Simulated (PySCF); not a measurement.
## Inner-shell spinors of the heavy atoms in SMILES [H][Sb]([H])[Br], BrH₂Sb

Geometry:
```
atom   x (Å)   y (Å)   z (Å)
 Sb1   0.151   0.197   0.790
  H2   1.515   0.130  -0.254
  H3  -0.593   1.350  -0.247
 Br4  -0.989  -1.767  -0.320
```

[PySCF 2.14.0: core levels; PBE0/pcJ-1 (dyall-v2z on Br, dyall-v2z on Sb), isolated molecule, Gaussian nuclear model, structure from PBE0-D3(BJ)/def2-SVP]

Spinor energies are not binding energies: they lack relaxation and carry the functional's self-interaction error, while the splittings of deep shells compare well with spectra.

Q: List the spinor energies −ε of Sb1 between 25 eV and 9 keV with their spin–orbit splittings (two-component X2C with spin–orbit coupling (screened-nuclear two-electron part)).

A: 
```
shell  −ε (eV)  splitting (eV)
   2s   4642.2                
2p1/2   4339.6          251.36
2p3/2   4088.2                
   3s    921.1                
3p1/2    797.2           46.89
3p3/2    750.3                
3d3/2    532.3            9.60
3d5/2    522.7                
   4s   156.34                
4p1/2   113.91            8.71
4p3/2   105.20                
4d3/2    37.73            1.28
4d5/2    36.45
```

Q: List the spinor energies −ε of Br4 between 25 eV and 9 keV with their spin–orbit splittings (two-component X2C with spin–orbit coupling (screened-nuclear two-electron part)).

A: 
```tsv
shell	−ε (eV)	splitting (eV)
2s	1753.6	
2p1/2	1577.2	47.35
2p3/2	1529.9	
3s	246.61	
3p1/2	184.91	6.94
3p3/2	177.97	
3d3/2	70.98	1.09
3d5/2	69.89
```

Q: What binding energies does ΔSCF with one localised hole give?

A: 
| atom | line | binding energy (eV) | −ε less binding energy (eV) | partner line (eV) |
| --- | --- | --- | --- | --- |
| Sb1 | 3d5/2 | 534.07 | -11.33 | 3d3/2 543.67 |

−ε falls short of the binding energy where the functional's self-interaction lifts the orbital by more than relaxation lowers the ion. The partner line adds the orbital splitting. Absolute values are off by a few eV, shifts between compounds are better.

Time and hardware: a run of the PySCF calculation behind this (4 atoms in its input) needed 53 s of wall time on one thread of Intel Xeon Platinum 8175M, with a peak memory of 0.85 GiB. The host was shared, so the time is rough.
